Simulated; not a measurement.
Final energies of Sb(Me)3 in kcal/mol relative to the state "singlet", each level at its own relaxed geometry (unnamed code in def2-TZVP with def2 ECPs; open shells unrestricted; singlets unrestricted at PBE, unrestricted at r2SCAN, unrestricted at B3LYP (VWN5), unrestricted at PBE0). A star marks a level that ends at another structure (bonds, symmetry or shape) than PBE0. Multiplicity 5 is not shown (unconverged, doubtful, dissociated or too high). These are local relaxations, not a global search.

The multiplicity alone is fixed; the levels may sit in different spatial states of the open shells.

The structure taken as zero, at PBE0/def2-TZVP with def2 ECPs:

```xyz
13

Sb    -0.0558     0.0271     1.1770
C      0.1720    -1.8262     0.0939
H      1.0961    -2.3180     0.4002
H      0.2024    -1.6342    -0.9795
H     -0.6653    -2.4877     0.3199
C      1.4922     1.0672     0.0901
H      2.4695     0.6909     0.3952
H      1.4444     2.1334     0.3151
H      1.3653     0.9173    -0.9830
C     -1.6704     0.7621    -0.0528
H     -2.5818     0.2049     0.1678
H     -1.4223     0.6470    -1.1089
H     -1.8460     1.8164     0.1650
```
Charge 0, spin multiplicity 1.

```json
[
 {"state": "triplet", "ends at PBE0 as": "bonds of the start, T-shaped (C1)", "PBE": "57.6", "r2SCAN": "56.1", "B3LYP (VWN5)": "58.3*", "PBE0": "58.8"},
 {"state": "singlet", "ends at PBE0 as": "bonds of the start, pyramidal, angles summing to 285° (C3v)", "PBE": "0.0", "r2SCAN": "0.0", "B3LYP (VWN5)": "0.0", "PBE0": "0.0"}
]
```

* triplet, B3LYP (VWN5): same bonds, T-shaped (Cs); against PBE0: C–Sb 2.18/2.34/2.40 against 2.15/2.31/2.33 Å, perhaps another electronic state.

Spin–orbit coupling is left out, which matters for heavy atoms.
